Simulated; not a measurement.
Basis sets compared for Pd(C2H4)2(CO)2 (C₆H₈O₂Pd). Charge 0, multiplicity 1. Geometry PBE-D4/def2-SVP. The program on 4 threads of Intel Xeon on a shared host; times are rough, and most runs start from earlier orbitals.

```xyz
17

C     1.081    1.613   -0.196
C     0.734    1.517    1.148
C    -1.996   -0.118   -0.169
C    -1.517   -0.543   -1.369
C     0.314   -1.670    1.794
C     1.657   -1.431   -1.128
O     0.272   -2.350    2.729
O     2.391   -1.976   -1.838
Pd    0.553   -0.571    0.216
H     2.137    1.622   -0.507
H     0.358    1.976   -0.944
H    -0.269    1.804    1.500
H     1.509    1.427    1.925
H    -2.442   -0.818    0.555
H    -2.062    0.954    0.076
H    -1.172    0.167   -2.137
H    -1.549   -1.605   -1.657
```

In the def2 sets Pd takes a core potential; there is no spin–orbit coupling. No other spin state of charge 0 was run. Another isomer (singlet) lies 0.42 eV lower at PBE0-D4/def2-TZVP; other spin states weren't run for this one.

Binding counts from free atoms (C triplet, O triplet, Pd singlet, H doublet) in the same basis, without a counterpoise term.

```tsv
level	functions	energy (Eh)	HOMO (eV)	LUMO (eV)	binding per atom (eV)	wall time
PBE-D4/def2-SVP	183	-511.0818	-5.42	-1.84	4.66	2.1 s
PBE0-D4/def2-SVP	183	-511.0450	-6.58	-0.90	4.49	2.9 s
```

Q: Estimate the rows for PBE-D4/def2-TZVP (with forces), PBE0-D4/def2-TZVP.

A: 
```json
{"level": "PBE-D4/def2-TZVP (with forces)", "functions": "336", "energy (Eh)": "-511.5561", "HOMO (eV)": "-5.54", "LUMO (eV)": "-1.98", "binding per atom (eV)": "4.62", "wall time": "4.7 s"}
{"level": "PBE0-D4/def2-TZVP", "functions": "336", "energy (Eh)": "-511.5144", "HOMO (eV)": "-6.65", "LUMO (eV)": "-0.99", "binding per atom (eV)": "4.45", "wall time": "6.5 s"}
```
